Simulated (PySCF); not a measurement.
Cartesian coordinates in Å; atom numbers follow the order of the lines, from 1:
```xyz
27

Al    0.7725    0.7542    0.4989
C     0.4906    0.6945    2.4628
H    -0.5725    0.7255    2.7605
H     0.9619    1.5775    2.9309
H     0.9454   -0.1870    2.9474
C     2.6108    0.3424   -0.1190
H     2.7513    0.3987   -1.2117
H     2.9473   -0.6592    0.2053
H     3.3275    1.0556    0.3256
C    -0.4151    2.0286   -0.5001
C    -1.4653    1.1843   -1.2365
C    -1.7036   -0.1325   -0.5063
N    -0.4251   -0.8278   -0.2358
C    -0.6051   -1.9092    0.7323
C     0.1593   -1.3579   -1.4701
H    -0.9150    2.6829    0.2366
H     0.0998    2.7046   -1.2016
H    -1.1383    0.9717   -2.2686
H    -2.4420    1.6887   -1.3441
H    -2.1629    0.0736    0.4744
H    -2.3870   -0.8096   -1.0544
H     0.3670   -2.3704    0.9563
H    -1.2846   -2.6867    0.3382
H    -1.0192   -1.5072    1.6657
H     0.3562   -0.5445   -2.1791
H    -0.5216   -2.0893   -1.9427
H     1.1153   -1.8473   -1.2444
```

Computed data (PySCF 2.14): PBE0-D3(BJ)/def2-SVP geometry, σ from GIAO-B3LYP/pcSseg-1 (pcSseg-2 on Al). Fast rotation and ring inversion assumed for equivalent nuclei, no solvent, non-relativistic, single conformer.

Scale: $^{13}$C, $^{1}$H against TMS; [Al(H2O)6]3+ for $^{27}$Al; NH3 for $^{15}$N (reference shieldings calculated alike).

| atoms | nucleus | count | δ (ppm) |
| --- | --- | --- | --- |
| Al1 | $^{27}$Al | 1 | 211.8 |
| H20/H21 | $^{1}$H | 2 | 2.19 |
| H3/H4/H5/H7/H8/H9 | $^{1}$H | 6 | -0.84 |
| C14/C15 | $^{13}$C | 2 | 46.1 |
| C10 | $^{13}$C | 1 | 4.3 |
| C11 | $^{13}$C | 1 | ? |
| C12 | $^{13}$C | 1 | ? |
| N13 | $^{15}$N | 1 | 56.4 |
| C2/C6 | $^{13}$C | 2 | -11.4 |
| H22/H23/H24/H25/H26/H27 | $^{1}$H | 6 | ? |
| H16/H17 | $^{1}$H | 2 | ? |
| H18/H19 | $^{1}$H | 2 | 1.70 |

Task: Fill in the missing shifts.

Result: 
- C12: 65.6 ppm, carbon bonded to C, N, 2 H
- C11: 26.8 ppm, carbon bonded to 2 C, 2 H
- H22/H23/H24/H25/H26/H27: 2.19 ppm, hydrogen on a carbon bonded to N
- H16/H17: 0.01 ppm, hydrogen on a carbon bonded to C, Al

Shifts are as computed, not scaled to solution data. Of 1309 compounds with measured shifts, 239 miss one by over three times the rms of a fit or turn the order of signals round; such compounds aren't used in these exercises. Experimental scales use liquid or dissolved standards, which lie at an offset from isolated NH3 (liquid NH3: subtract about 20 ppm).

The B3LYP/pcSseg-1 Al:pcSseg-2 NMR shielding run behind this (27 atoms in its input) needed 65 s of wall time on one thread of Arm Neoverse V1, with a peak memory of 1.4 GiB. The host was shared with other jobs.
